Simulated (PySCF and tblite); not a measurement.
Computed ¹H and ¹³C shifts (ppm) of 4 molecules with 8 carbons each, averaged over conformers at 298.15 K: GIAO PBE0/pcSseg-1 on GFN2-xTB geometries, unscaled, against TMS (¹H), TMS (¹³C) at the same level; H on other atoms than carbon is left out (PySCF, tblite).

P. ¹H: 7.31 (2H), 6.64 (2H) ¹³C: 158.7 (2C), 143.5 (2C), 136.1 (2C), 110.8 (2C)
Q. ¹H: 8.22 (1H), 7.99 (1H), 7.82 (1H) ¹³C: 155.5 (1C), 146.5 (1C), 143.0 (1C), 136.7 (1C), 122.2 (1C), 120.0 (1C), 119.9 (1C), 116.7 (1C)
R. ¹H: 7.42 (2H), 6.93 (2H) ¹³C: 151.9 (2C), 144.0 (2C), 131.5 (2C), 115.3 (2C)
S. ¹H: 7.01 (2H), 7.01 (2H) ¹³C: 162.8 (2C), 129.8 (2C), 123.5 (2C), 122.5 (2C)

The molecules:
1. C₈H₃ClN₂, SMILES N#Cc1ccc(Cl)c(C#N)c1
2. C₈H₄Cl₂O₂, SMILES Clc1coc(-c2cc(Cl)co2)c1
3. C8H4F2O2, SMILES Fc1ccoc1-c1occc1F
4. C8H4F2S2, SMILES Fc1ccsc1-c1sccc1F

(1) Which spectrum belongs to which molecule?

Unscaled shifts at such levels can be off by 15 ppm or more for ¹³C and 0.8 ppm for ¹H.

For scale, the study of N#Cc1ccc(Cl)c(C#N)c1 took 46 s on 1 thread of Arm Neoverse V2 (shared host) (rough), launched as `OMP_NUM_THREADS=1 python ens_run.py task.json out`.

## Answers

(1) P is 3; Q is 1; R is 2; S is 4.

Assigned:
1. [N:1]#[C:2][c:3]1[cH:4][cH:5][c:6]([Cl:7])[c:8]([C:9]#[N:10])[cH:11]1: ¹³C: 155.5 (C6), 146.5 (C11), 143.0 (C4), 136.7 (C5), 122.2 (C2), 120.0 (C8), 119.9 (C9), 116.7 (C3) ppm.
2. [c:1]1([Cl:2])[cH:3][o:4][c:5](-[c:7]2[o:8][cH:9][c:10]([Cl:11])[cH:12]2)[cH:6]1: ¹³C: 151.9 (C5/C7), 144.0 (C3/C9), 131.5 (C1/C10), 115.3 (C6/C12) ppm.
3. [cH:1]1[cH:2][o:3][c:4](-[c:7]2[o:8][cH:9][cH:10][c:11]2[F:12])[c:5]1[F:6]: ¹³C: 158.7 (C5/C11), 143.5 (C2/C9), 136.1 (C4/C7), 110.8 (C1/C10) ppm.
4. [cH:1]1[cH:2][s:3][c:4](-[c:7]2[s:8][cH:9][cH:10][c:11]2[F:12])[c:5]1[F:6]: ¹³C: 162.8 (C5/C11), 129.8 (C2/C9), 123.5 (C4/C7), 122.5 (C1/C10) ppm.
